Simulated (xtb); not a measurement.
xtb input (GFN-FF):

```bash
xtb mol.xyz --gfnff --opt tight --chrg 0 --uhf 0
```
mol.xyz:
```
2

C     -0.00000000    -0.00000000    -0.62355895
C      0.00000000     0.00000000     0.62355895
```

Output:

```
           -------------------------------------------------
          |                Calculation Setup                |
           -------------------------------------------------

          ==================== Thresholds ====================
          CN  :   150.00000
          rep :   500.00000
          disp:  2500.00000
          HB1 :   250.00000
          HB2 :   450.00000

          Pauling EN used:
          Z : 6  EN :  2.55
          electric field strengths (au): 0.000

           -------------------------------------------------
          |           Force Field Initialization            |
           -------------------------------------------------

          distances ...
          ----------------------------------------
          generating topology and atomic info file ...
          pair mat ...
          computing topology distances matrix with Floyd-Warshall algo ...
          making topology EEQ charges ...
          #fragments for EEQ constrain: 1
          ----------------------------------------
          generating topology and atomic info file ...
          pair mat ...
          computing topology distances matrix with Floyd-Warshall algo ...
          making topology EEQ charges ...
          #fragments for EEQ constrain: 1
          rings ...
          # BATM   0
          # H in HB   0
          doing iterative Hueckel for 1 subsystem(s) ...

  atom   neighbors  erfCN metchar sp-hybrid imet pi  qest     coordinates
    1  C       1    0.98   0.00         1    0    1  -0.000   -0.000000   -0.000000   -1.178356
    2  C       1    0.98   0.00         1    0    1  -0.000    0.000000    0.000000    1.178356

          #atoms :   2
          #bonds :   1
          #angl  :   0
          #tors  :   0
          #nmol  :   1
          #optfrag :   1
           -------------------------------------------------
          |                   G F N - F F                   |
          |          A general generic force-field          |
          |                  Version 1.0.3                  |
           -------------------------------------------------
          Number of HB bonds (bound hydrogen)     0
          Number of HB bonds (unbound hydrogen)   0
          Number of XB bonds                      0

 E+G (total)                   0 d,  0 h,  0 min,  0.000 sec
 distance/D3 list               ...        0 min,  0.000 sec (  1.818%)
 non bonded repulsion           ...        0 min,  0.000 sec (  3.825%)
 dCN                            ...        0 min,  0.000 sec (  2.519%)
 EEQ energy and q               ...        0 min,  0.000 sec ( 17.161%)
 D3                             ...        0 min,  0.000 sec ( 26.270%)
 EEQ gradient                   ...        0 min,  0.000 sec (  5.354%)
 bonds                          ...        0 min,  0.000 sec ( 10.169%)
 bend and torsion               ...        0 min,  0.000 sec (  1.643%)
 bonded ATM                     ...        0 min,  0.000 sec (  0.995%)
 HB/XB (incl list setup)        ...        0 min,  0.000 sec ( 16.593%)

         :::::::::::::::::::::::::::::::::::::::::::::::::::::
         ::                     SUMMARY                     ::
         :::::::::::::::::::::::::::::::::::::::::::::::::::::
         :: total energy              -0.418333402650 Eh    ::
         :: gradient norm              0.225061744808 Eh/a0 ::
         ::.................................................::
         :: bond energy               -0.438343788002 Eh    ::
         :: angle energy               0.000000000000 Eh    ::
         :: torsion energy             0.000000000000 Eh    ::
         :: repulsion energy           0.020275277246 Eh    ::
         :: electrostat energy         0.000000000000 Eh    ::
         :: dispersion energy         -0.000264891894 Eh    ::
         :: HB energy                  0.000000000000 Eh    ::
         :: XB energy                  0.000000000000 Eh    ::
         :: bonded atm energy          0.000000000000 Eh    ::
         :: external energy            0.000000000000 Eh    ::
         :: add. restraining           0.000000000000 Eh    ::
         :: total charge               0.000000000000 e     ::
         :::::::::::::::::::::::::::::::::::::::::::::::::::::

      -----------------------------------------------------------
     |                   =====================                   |
     |                        A N C O P T                        |
     |                   =====================                   |
     |               Approximate Normal Coordinate               |
     |                Rational Function Optimizer                |
      -----------------------------------------------------------
      -----------------------------------------------------------
     |                   =====================                   |
     |                        A N C O P T                        |
     |                   =====================                   |
     |               Approximate Normal Coordinate               |
     |                Rational Function Optimizer                |
      -----------------------------------------------------------

          ...................................................
          :                      SETUP                      :
          :.................................................:
          :   optimization level             tight          :
          :   max. optcycles                   200          :
          :   ANC micro-cycles                  20          :
          :   degrees of freedom                 1          :
          :.................................................:
          :   RF solver                   davidson          :
          :   write xtbopt.log                true          :
          :   linear (good luck)              true          :
          :   energy convergence         0.1000000E-05 Eh   :
          :   grad. convergence          0.8000000E-03 Eh/α :
          :   maxmium RF displ.          1.0000000          :
          :   Hlow (freq-cutoff)         0.1000000E-01      :
          :   Hmax (freq-cutoff)         5.0000000          :
          :   S6 in model hess.         20.0000000          :
          ...................................................

generating ANC from exact Hessian ...
Using GFN-FF Lindh-Hessian
 Shifting diagonal of input Hessian by    0.0000000000000000
 Lowest  eigenvalues of input Hessian
    0.000000    0.000000    0.000000    0.000000    0.000000    1.907565
 Highest eigenvalues
    0.000000    0.000000    0.000000    0.000000    0.000000    1.907565

........................................................................
.............................. CYCLE    1 ..............................
........................................................................
     iter. time                 ...        0 min,  0.000 sec
 * total energy  :    -0.4183334 Eh     change        0.0000000E+00 Eh
   gradient norm :     0.2250617 Eh/α   predicted     0.0000000E+00 (   0.00%)
   displ. norm   :     0.1163856 α      lambda       -0.2619395E-01
   maximum displ.:     0.1163856 α      in ANC's #1, #1, #1, ...

........................................................................
.............................. CYCLE    2 ..............................
........................................................................
     iter. time                 ...        0 min,  0.000 sec
 * total energy  :    -0.4324796 Eh     change       -0.1414618E-01 Eh
   gradient norm :     0.0009864 Eh/α   predicted    -0.1327438E-01 (  -6.16%)
   displ. norm   :     0.0007618 α      lambda       -0.4987984E-06
   maximum displ.:     0.0007618 α      in ANC's #1, #1, #1, ...

........................................................................
.............................. CYCLE    3 ..............................
........................................................................
     iter. time                 ...        0 min,  0.000 sec
 * total energy  :    -0.4324796 Eh     change       -0.3530836E-07 Eh
   gradient norm :     0.0008926 Eh/α   predicted    -0.2504607E-06 ( 609.35%)
   displ. norm   :     0.0003619 α      lambda       -0.2127262E-06
   maximum displ.:     0.0003619 α      in ANC's #1, #1, #1, ...

........................................................................
.............................. CYCLE    4 ..............................
........................................................................
     iter. time                 ...        0 min,  0.000 sec
 * total energy  :    -0.4324798 Eh     change       -0.1616981E-06 Eh
   gradient norm :     0.0000008 Eh/α   predicted    -0.1076794E-06 ( -33.41%)
   displ. norm   :     0.0000003 α      lambda        0.2069737E-08
   maximum displ.:     0.0000003 α      in ANC's #1, #1, #1, ...

   *** GEOMETRY OPTIMIZATION CONVERGED AFTER 4 ITERATIONS ***

------------------------------------------------------------------------
 total energy gain   :        -0.0141464 Eh       -8.8770 kcal/mol
 total RMSD          :         0.0820143 a0        0.0434 Å
 total power (kW/mol):        -9.2853301 (step)********** (real)
------------------------------------------------------------------------

 ANCopt (total)                0 d,  0 h,  0 min,  0.001 sec
 optimizer setup                ...        0 min,  0.000 sec ( 13.280%)
 model hessian                  ...        0 min,  0.000 sec (  3.847%)
 ANC generation                 ...        0 min,  0.000 sec (  8.767%)
 coordinate transformation      ...        0 min,  0.000 sec (  3.721%)
 single point calculation       ...        0 min,  0.000 sec ( 13.218%)
 optimization log               ...        0 min,  0.000 sec ( 11.353%)
 hessian update                 ...        0 min,  0.000 sec (  1.139%)
 rational function              ...        0 min,  0.000 sec ( 20.666%)

================
 final structure:
================
2
 xtb: 6.7.1
C            0.00000000000000        0.00000000000000       -0.58015884114707
C            0.00000000000000        0.00000000000000        0.58015884114707
Note: The following floating-point exceptions are signalling: IEEE_DIVIDE_BY_ZERO IEEE_UNDERFLOW_FLAG IEEE_DENORMAL
normal termination of xtb

 Bond Distances (Angstroems)
 ---------------------------
C1-C2=1.1603         C2-C1=1.1603
 C  C  Rav=1.1603 sigma=0.0000  Rmin=1.1603  Rmax=1.1603     1

 selected bond angles (degree)
 --------------------

 selected dihedral angles (degree)
 ---------------------------------

           -------------------------------------------------
          |                Final Singlepoint                |
           -------------------------------------------------
         :::::::::::::::::::::::::::::::::::::::::::::::::::::
         ::                     SUMMARY                     ::
         :::::::::::::::::::::::::::::::::::::::::::::::::::::
         :: total energy              -0.432479784508 Eh    ::
         :: gradient norm              0.000000760191 Eh/a0 ::
         ::.................................................::
         :: bond energy               -0.474131838991 Eh    ::
         :: angle energy               0.000000000000 Eh    ::
         :: torsion energy             0.000000000000 Eh    ::
         :: repulsion energy           0.041916983000 Eh    ::
         :: electrostat energy        -0.000000000000 Eh    ::
         :: dispersion energy         -0.000264928517 Eh    ::
         :: HB energy                  0.000000000000 Eh    ::
         :: XB energy                  0.000000000000 Eh    ::
         :: bonded atm energy          0.000000000000 Eh    ::
         :: external energy            0.000000000000 Eh    ::
         :: add. restraining           0.000000000000 Eh    ::
         :: total charge              -0.000000000000 e     ::
         :::::::::::::::::::::::::::::::::::::::::::::::::::::

           -------------------------------------------------
          |                Property Printout                |
           -------------------------------------------------

molecular dipole:
                 x           y           z       tot (Debye)
 q only:        0.000       0.000      -0.000       0.000
           -------------------------------------------------
          |                Geometry Summary                 |
           -------------------------------------------------

      molecular mass/u    :       24.0214718
   center of mass at/Å    :        0.0000000       0.0000000       0.0000000
  moments of inertia/u·Å² :        0.0000000E+00   0.8085251E+01   0.8085251E+01
rotational constants/cm⁻¹ :             Infinity   0.2084986E+01   0.2084986E+01

 * 1 selected distances

     #   Z          #   Z                                           value/Å
     0   0          0   0                                         0.0000000 (max)

 * 0 distinct bonds (by element types)

   Z      Z             #   av. dist./Å        max./Å        min./Å

optimized geometry written to: xtbopt.xyz

           -------------------------------------------------
          | TOTAL ENERGY               -0.432479784508 Eh   |
          | GRADIENT NORM               0.000000760191 Eh/α |
           -------------------------------------------------
########################################################################
[WARNING] Runtime exception occurred
-1- gfnff_setup: Could not read topology file.
########################################################################

------------------------------------------------------------------------
------------------------------------------------------------------------
 total:
 SCF:
 ANC optimizer:
```

The ground state of C2 is a singlet with strong multireference character, although single-determinant DFT often puts the low-lying triplet below it. GFN-FF is a force field and does not tell these states apart; its 1.160 Å bond is shorter than the measured bond of either.
